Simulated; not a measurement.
Computed with an electronic-structure code on PBE0-D4/def2-TZVP structures; ΔE is electronic, products minus reactants. CCSD(T)/CBS adds triple-zeta CCSD(T) − MP2 to the extrapolated MP2 energy (def2 sets, frozen cores). This one scheme is used for every species. DFT in def2-TZVPP. B3LYP here is the variant with VWN-RPA as its local correlation; programs differ in this. For Ga outer-core shells are correlated without core-valence functions, which leaves a few kJ/mol of doubt a bond. Scalar relativity is left out up to krypton. Each species was taken in one conformer, which may not be the lowest.

Reaction (ligand exchange at a Ga–C bond): `C=CN[CH2][GaH2]` + CH₃OH → `C[O][GaH2]` + `C=CNC`

CCSD(T)/CBS gives -0.45 eV.

Task: Another level gave -0.47 eV. Which?
A. B3LYP-D4/def2-TZVPP
B. CCSD/def2-TZVPP
C. ωB97M-V/def2-TZVPP
D. MP2/def2-TZVPP

Result: C. ωB97M-V -0.47, CCSD/def2-TZVPP -0.53, MP2/def2-TZVPP -0.41, B3LYP-D4 -0.58 eV.

Largest T1 diagnostic among the species: 0.015.

In def2-TZVPP, CCSD(T) changes the Hartree–Fock value by +0.45 eV (the triples alone add +0.07 eV) and MP2 changes it by +0.50 eV. The D4 term adds +0.12 eV with B3LYP and +0.06 eV with PBE0; it sums over pairs of atoms, weighted by their polarisabilities, and B3LYP, whose exchange is more repulsive, gets the larger term.

CCSD(T)/CBS has its own doubt, a few kJ/mol and more with outer-core shells, so smaller differences from it don't rank the levels.

Wall times of runs on species here (6 to 13 atoms): PBE0-D4/def2-TZVPP single point (4 runs), 1.2 to 4.9 s each on 2 threads, plus one NVIDIA H100 GPU for one of the runs; PBE0-D4/def2-TZVP vibrational analysis (3 runs), 29 s to 2.7 min each on 2 threads. The processor was AMD EPYC 7R13 (where recorded). Some hosts and some GPUs were shared, and the program was a development build.
